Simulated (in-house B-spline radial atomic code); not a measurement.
Atomic self-consistent-field run: Rf8+. Level of theory: Dirac-Kohn-Sham relativistic LDA, spherical fractional occupations, Fermi nucleus of rms radius 5.95324 fm; calculated with a radial B-spline atomic code at the basis-set limit.

Command:
```bash
python run_scf.py task.json out
```
Settings (nuclear radius in fm, mass in u):
```
Z                104
configuration    [Rn] 5f10
hamiltonian      dirac
method           lda_x_rel,vwn
spin_polarised   False
nucleus          fermi
rms_radius       5.95324
atomic_mass      267.12179
speed_of_light   137.035999084
```

Output (hartree, bohr):
```
 radial grid: 67 intervals, B-splines of order 8, outer radius 22.069 bohr

 iter        energy (Eh)    residual
    1      -38525.506053    3.81e+00
    2      -38552.870750    9.86e-01
    3      -38567.804699    2.38e-01
    4      -38568.554552    7.12e-02
    5      -38568.621104    2.77e-02
    6      -38568.630864    5.35e-03
    7      -38568.631230    2.16e-03
    8      -38568.631359    7.21e-05
    9      -38568.631359    1.97e-06
   10      -38568.631359    5.06e-08

 total energy                    -38568.63136
 kinetic                           50870.8697
 electron-nucleus                -102625.1002
 Hartree                           13657.3260
 exchange-correlation               -471.7269

 first-order corrections (not in the total)
   Gaunt                            65.7980
   retardation                      -6.8193
   frequency dependence             -1.7734
   self-energy                      58.6405
   Uehling                         -18.0042
   Wichmann-Kroll                    1.0837
   recoil                            0.0417

 orbital      occ     eigenvalue          <r>       <r^2>       <1/r>       <r^4>       r_max    small
 1s1/2      2.000     -5729.4671    0.0113142 0.000183475     154.735 1.01026e-07    0.006405  1.69e-01
 2s1/2      2.000     -1128.6049    0.0465172  0.00264149     40.3872 1.27623e-05     0.04002  4.10e-02
 2p1/2      2.000     -1095.3165    0.0368663  0.00175764     40.5092 6.95081e-06     0.02733  4.13e-02
 2p3/2      4.000      -835.8513    0.0487996  0.00290692     26.2149   1.667e-05     0.03791  3.29e-02
 3s1/2      2.000      -299.4933     0.121971   0.0172079     14.4445 0.000453093      0.1139  1.43e-02
 3p1/2      2.000      -283.7911     0.113534   0.0152029     14.3914 0.000372973      0.1044  1.43e-02
 3p3/2      4.000      -222.0261     0.134815   0.0211714     10.5764 0.000702076      0.1251  1.18e-02
 3d3/2      4.000      -197.5299     0.115301   0.0156102      10.489 0.000428742     0.09506  1.18e-02
 3d5/2      6.000      -185.9664     0.121334   0.0171588     9.82895 0.000508373      0.1003  1.12e-02
 4s1/2      2.000       -85.0852      0.26227   0.0778739     6.19756  0.00867529       0.252  5.46e-03
 4p1/2      2.000       -77.6411     0.258465   0.0762818     6.09922  0.00851831      0.2466  5.37e-03
 4p3/2      4.000       -60.5451     0.298485    0.101239     4.78887   0.0148363      0.2853  4.40e-03
 4d3/2      4.000       -48.8695     0.290796    0.097405     4.62516   0.0144653      0.2713  4.19e-03
 4d5/2      6.000       -45.8895     0.301994    0.104811     4.39046   0.0166742      0.2817  3.97e-03
 5s1/2      2.000       -23.7655     0.525997    0.309635     2.84901    0.133406      0.5074  1.98e-03
 5p1/2      2.000       -20.5850     0.538482    0.325936     2.74175    0.150098      0.5152  1.87e-03
 5p3/2      4.000       -15.9268     0.619339    0.430538     2.23665    0.261807      0.5902  1.50e-03
 4f5/2      6.000       -30.4300     0.282601   0.0925427     4.16772   0.0146655      0.2327  3.63e-03
 4f7/2      8.000       -29.5783     0.287891   0.0958836      4.0797   0.0156774      0.2372  3.54e-03
 5d3/2      4.000       -11.2573      0.66489    0.501044     2.03261    0.369539      0.6174  1.28e-03
 5d5/2      6.000       -10.5588     0.690565    0.540222     1.93811    0.429746      0.6399  1.20e-03
 6s1/2      2.000        -7.0294      1.08532     1.30866     1.26728     2.36983       1.024  5.67e-04
 6p1/2      2.000        -5.9373      1.16142     1.50199     1.17029     3.15888       1.084  4.95e-04
 6p3/2      4.000        -4.9520       1.3401     1.99438    0.976914     5.52165       1.254  3.81e-04
 5f5/2      4.286        -5.1798     0.839974    0.820308     1.54611     1.11975      0.7161  8.02e-04
 5f7/2      5.714        -5.0484     0.857058    0.853859     1.51152     1.21341      0.7294  7.74e-04
```

Cost of the run: 3.5 s on 1 thread of Intel(R) Xeon(R) Platinum 8259CL CPU @ 2.50GHz, with other jobs on the host.

For the Dirac Hamiltonian the kinetic term is c α·p + (β - 1)c².
